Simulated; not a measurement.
The numbers below are computed, except where a source is named.
Task: Coulomb parameter of the 3d shell of neutral manganese in the model configuration [Ar] 3d5.5 4s1.5, as a second difference U = [E(n + 0.25) + E(n - 0.25) - 2 E(n)] / (0.25)^2 with all orbitals relaxed. "Bare": the charge of the atom changes with n. "Screened": the 4s shell takes up the change at fixed total charge, which measures U(3d,3d) + U(4s,4s) - 2 U(3d,4s). Level of theory: Dirac Kohn-Sham, BLYP, spin-unpolarised, spherical densities, finite nucleus; open shells are shared between the two j in proportion to 2j + 1; Fermi nuclear charge, rms radius 3.7057 fm (a radial shooting solver on a logarithmic mesh with Libxc functionals). Estimate both.

Result: U(bare) = 10.400 eV, U(screened by 4s) = 2.443 eV. The step up makes a negative ion, whose loosely bound charge lowers the bare value.

Run times: 5 timed runs behind this took 0.12 to 0.2 s of wall time each (median 0.16 s), on one thread (processor not recorded).
